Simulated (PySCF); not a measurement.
**Unknowns**

Theory: geometry: GFN2-xTB, PBE0/pcSseg-1 with gauge-including orbitals, in PySCF 2.14.0 with density-fitted response routines (relativity neglected, one averaged value for each set of equivalent atoms, one computed conformer, no solvent).

Shifts are taken against calculated references (same method and geometry level): TMS for ¹H (σ = 31.72 ppm) and ¹³C (σ = 186.93 ppm). Where no couplings were computed, multiplicities follow the n + 1 count of equivalent neighbours, and m marks all less simple cases (inequivalent or close neighbours, rings, F or P nearby). Shifts are as computed. Against solution values, carbons near 30 ppm lie about +3 ppm off and those near 130 ppm about +5 ppm. Of 246 compounds with measured shifts, 49 miss one by over three times the rms of a fit or turn the order of signals round; such compounds aren't used in these exercises. OH and NH positions are gas-phase values without hydrogen bonding to other molecules.

(1) C6H7NO. ¹H NMR (400 MHz, computed): δ 7.53 (m, 2H), 7.04 (t, 1H), 6.91 (d, 2H), 6.39 (br s, 1H), 4.09 (br s, 1H). ¹³C{¹H} NMR (computed): δ 155.5 (C), 134.7 (CH), 124.4 (CH), 114.3 (CH). Identify the compound.

(2) C4H8O. ¹H NMR (600 MHz, computed): δ 6.77 (m, 1H), 4.12 (m, 1H), 4.02 (m, 1H), 3.71 (q, 2H), 1.40 (t, 3H). ¹³C{¹H} NMR (computed): δ 160.2 (CH), 86.7 (CH2), 64.5 (CH2), 17.1 (CH3). What is it?

(3) C8H10. ¹H NMR (500 MHz, computed): δ 7.60 (m, 2H), 7.49 (m, 2H), 7.48 (m, 1H), 2.65 (q, 2H), 1.20 (t, 3H). ¹³C{¹H} NMR (computed): δ 151.4, 134.2, 133.3, 131.0, 35.3, 22.6. Give a structure.

## Answers

(1) SMILES c1(NO)ccccc1. Rings plus π bonds: 4 (1 ring in the answer). 4 carbon signals for 6 carbons: some carbons are equivalent by symmetry or fast rotation. Carbon types of the structure: 1 × C, 5 × CH, leaving 2 H on heteroatoms. δC 155.5: aromatic carbon bearing nitrogen; σ withdrawal by the attached heteroatom moves it downfield of the ring CH carbons. δC 134.7, 124.4, 114.3: aromatic CH. δH 7.53, 7.04, 6.91: hydrogen on an aromatic CH. δH 6.39: hydrogen on a nitrogen bonded to O or N; exchangeable; this is the value without hydrogen bonding to other molecules.

The shifts were computed for this structure.

(2) ethyl vinyl ether. Rings plus π bonds: 1 (no ring in the answer). 4 carbon signals for 4 carbons: no two carbons are equivalent. Carbon types of the structure: 1 × CH, 2 × CH2, 1 × CH3, which accounts for all hydrogens. δC 160.2: alkene carbon bearing oxygen; an sp2 carbon further deshielded by the attached heteroatom. δC 86.7: β carbon of an enol-ether or enamine type C=C; the O or N lone pair pushes π density onto this β carbon and shields it. δC 64.5: sp3 CH2 bonded to O; deshielded by the electronegative neighbour. δH 3.71: hydrogen on an sp3 CH2 bonded to O; its carbon carries O, which withdraws density.

The shifts were computed for this structure.

(3) Ethylbenzene. The formula gives 4 degrees of unsaturation (1 ring in the answer). 6 carbon signals for 8 carbons: some carbons are equivalent by symmetry or fast rotation. Carbon types of the structure: 1 × C, 5 × CH, 1 × CH2, 1 × CH3, which accounts for all hydrogens. δC 151.4: substituted aromatic carbon. δC 134.2, 133.3, 131.0: aromatic CH; the aromatic region. δC 35.3: sp3 CH2 on an aromatic ring; saturated and bonded to C and H only. δC 22.6: methyl carbon; saturated and bonded to C and H only.

This is the structure that produced the data.

Cost: 3 timed runs behind this (PBE0/pcSseg-1 NMR shielding; inputs of 13 to 18 atoms) took 7.7 to 24 s of wall time each, on one thread (processor not recorded).
